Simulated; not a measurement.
Input file:

```yaml
crystal:
  periodic: [false, false, false]
  atoms:
    - { symbol: W, position_ang: [0.210035, 0.396738, -0.251614] }
    - { symbol: H, position_ang: [0.122393, 0.841935, 2.635075] }
    - { symbol: H, position_ang: [0.848948, -0.95906, 0.521765] }
    - { symbol: H, position_ang: [-1.242775, 1.138939, 0.312406] }
    - { symbol: H, position_ang: [-0.889362, -0.647119, 0.52494] }
    - { symbol: H, position_ang: [0.107052, -1.101903, -1.046358] }
    - { symbol: H, position_ang: [0.208506, 0.464908, -1.970548] }
    - { symbol: O, position_ang: [1.822548, 1.245217, 0.35852] }
    - { symbol: H, position_ang: [2.556254, 0.87382, 0.885577] }
    - { symbol: H, position_ang: [0.662902, 1.122725, 2.248636] }
basis:
  gaussian: { orbitals: def2-SVP }
hamiltonian:
  xc: blyp
relax:
  f_tol: 0.03
  max_steps: 50
```

Command:

```bash
$ dft run input.yaml --threads 1 --pin off --max-ram 2048MiB --backend cpu --events-out ev --progress --plain --runs-dir out
```

Hardware: 1 thread of Arm Neoverse V1 (shared host).

**Question.** Roughly how long does this run take, and how much memory?

**Answer.** 75 s, with a peak of 0.12 GiB, for 25 ionic steps.
